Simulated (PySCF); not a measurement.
BH2(NMe2), C₂H₈BN.
Z-matrix (Å and degrees, PBE0-D3(BJ)/def2-SVP geometry), rows numbered from 1:
```
B 
H   1  1.2099
H   1  1.2100  2  121.99
N   1  1.3915  2  119.01  3   179.95
C   4  1.4443  1  123.24  2  -179.92
C   4  1.4444  1  123.15  2    -0.12
H   5  1.1049  4  111.13  1   120.52
H   5  1.0968  4  110.07  1     0.23
H   5  1.1048  4  111.14  1  -120.12
H   6  1.0968  4  110.07  1     0.65
H   6  1.1048  4  111.11  1   120.96
H   6  1.1049  4  111.15  1  -119.66
```

Theory: PySCF, delta-SCF UKS SCAN, pcX-2 on the ionised atom, pcseg-1 elsewhere, spin-free X2C. Binding energies are ΔSCF values: E(core-ionised, relaxed orbitals) − E(ground state) at a fixed geometry, referred to the vacuum level.

One binding energy is withheld.

```csv
atom(s),bonded to,level,binding energy (eV)
B1,N and 2 H,B 1s,194.92
C5/C6,N and 3 H,C 1s,291.71
N4,2 C and B,N 1s,?
```

Problem. What is the N 1s binding energy of N4?

Solution. 405.19 eV (nitrogen bonded to B and 2 C).

Problem. Which effective nuclear charge Zeff reproduces each element's mean 1s value in the hydrogen-like formula E = 13.606 eV × Zeff²?

Solution. B (Z = 5): mean 194.9 eV, Zeff = 3.79, Z − Zeff = 1.21; C (Z = 6): mean 291.7 eV, Zeff = 4.63, Z − Zeff = 1.37; N (Z = 7): mean 405.2 eV, Zeff = 5.46, Z − Zeff = 1.54. Means run over the listed sites, weighted by atom count.

Atoms equivalent by their bonding share one computed value, that of the first of them. The unrestricted hole states depart most from a pure doublet (⟨S²⟩ = 0.75; over 0.85 named) for B 1s of B1 (0.96), which makes this value less certain. Isolated species at its PBE0-D3(BJ)/def2-SVP geometry, gas phase.

The PySCF run behind this (12 atoms in its input) took 16 s (wall time) on one thread of Arm Neoverse V1, with a peak memory of 0.4 GiB. The host was shared with other jobs, which can slow a run.
